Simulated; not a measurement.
Reaction (substitution at a C–Si bond): `BOC[SiH](F)F` + `O[SiH3]` → `BOCO[SiH3]` + `F[SiH2]F`

Computed with an electronic-structure code on PBE0-D4/def2-TZVP structures; ΔE is electronic, products minus reactants. CCSD(T)/CBS adds triple-zeta CCSD(T) − MP2 to the extrapolated MP2 energy (def2 sets, frozen cores). This one scheme is used for every species. DFT in def2-TZVPP. One conformer a species, not always the lowest.

```csv
level,ΔE (kJ/mol),difference from CCSD(T)/CBS
r2SCAN,43.9,-0.1
PBE0,44.5,0.5
HF/def2-TZVPP,27.7,-16.3
MP2/def2-TZVPP,42.5,-1.5
SCS-MP2/def2-TZVPP,37.8,-6.2
CCSD/def2-TZVPP,39.5,-4.5
CCSD(T)/def2-TZVPP,39.8,-4.2
HF/def2-QZVPP,27.4,-16.6
SCS-MP2/def2-QZVPP,40.4,-3.6
HF/CBS(def2),27.4,-16.6
CCSD(T)/CBS,44.0,0
```

Largest T1 diagnostic among the species: 0.013.

In def2-TZVPP, CCSD(T) changes the Hartree–Fock value by +12.1 kJ/mol (the triples alone add +0.3 kJ/mol) and MP2 changes it by +14.8 kJ/mol.

CCSD(T)/CBS has its own doubt, a few kJ/mol and more with outer-core shells, so smaller differences from it don't rank the levels.

Wall-clock times of runs on species here (5 to 12 atoms): PBE0-D4/def2-TZVPP single point (4 runs), 0.6 to 2.3 s each; CCSD(T)/def2-TZVPP single point (4 runs), 1.7 s to 2.3 min each. They ran on 2 to 4 threads of Arm Neoverse V2 or Intel Xeon Platinum 8488C (where recorded). Some hosts were shared with other jobs. The program was a development build.
